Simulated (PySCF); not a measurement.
Al(H)(Et)(OMe) (C3H9AlO), SMILES C[CH2][AlH][O]C. Atoms are numbered in the order given.

```xyz
14

Al     0.0904     0.3354     0.2921
H      0.3194     1.5587     1.2876
C     -1.1020     0.3676    -1.2573
C     -1.8961     1.6573    -1.4644
H     -1.7823    -0.4998    -1.1697
H     -0.4881     0.1423    -2.1494
H     -1.2368     2.5313    -1.5920
H     -2.5496     1.8812    -0.6054
H     -2.5435     1.6114    -2.3557
O      0.9440    -1.1065     0.5933
C      1.8597    -1.6019     1.5093
H      2.7909    -1.9145     1.0031
H      2.1366    -0.8646     2.2878
H      1.4563    -2.4922     2.0248
```

Geometry: PBE0-D3(BJ)/def2-SVP. The structure was generated by enumeration; whether it is a known compound was not checked. One conformer was computed; it need not be the lowest.

Method: PBE/def2-TZVP (PySCF).

ESP charges are fitted to the potential on shells at 1.4 to 2.0 van der Waals radii. Atomic charges (e):

| atom | ESP fit | IAO | Mulliken | meta-Löwdin |
|---|---|---|---|---|
| Al1 | 0.87 | 0.97 | 0.39 | ? |
| H2 | -0.29 | -0.22 | -0.10 | -0.16 |
| C3 | -0.29 | -0.63 | -0.37 | ? |
| C4 | -0.06 | -0.41 | -0.35 | ? |
| H5 | 0.05 | 0.15 | 0.12 | 0.12 |
| H6 | 0.05 | 0.15 | 0.12 | 0.12 |
| H7 | 0.01 | 0.14 | 0.12 | 0.11 |
| H8 | 0.01 | 0.14 | 0.12 | 0.11 |
| H9 | 0.04 | 0.14 | 0.12 | 0.11 |
| O10 | -0.55 | -0.62 | -0.29 | -0.58 |
| C11 | 0.03 | -0.20 | -0.21 | -0.12 |
| H12 | 0.06 | 0.14 | 0.11 | ? |
| H13 | 0.03 | 0.12 | 0.10 | ? |
| H14 | 0.05 | 0.14 | 0.11 | ? |

Fill in the missing entries. (An estimate is asked for; the answer gives what the named calculation found.)


- Al1, meta-Löwdin: 0.80
- C3, meta-Löwdin: -0.50
- C4, meta-Löwdin: -0.33
- H12, meta-Löwdin: 0.11
- H13, meta-Löwdin: 0.09
- H14, meta-Löwdin: 0.11
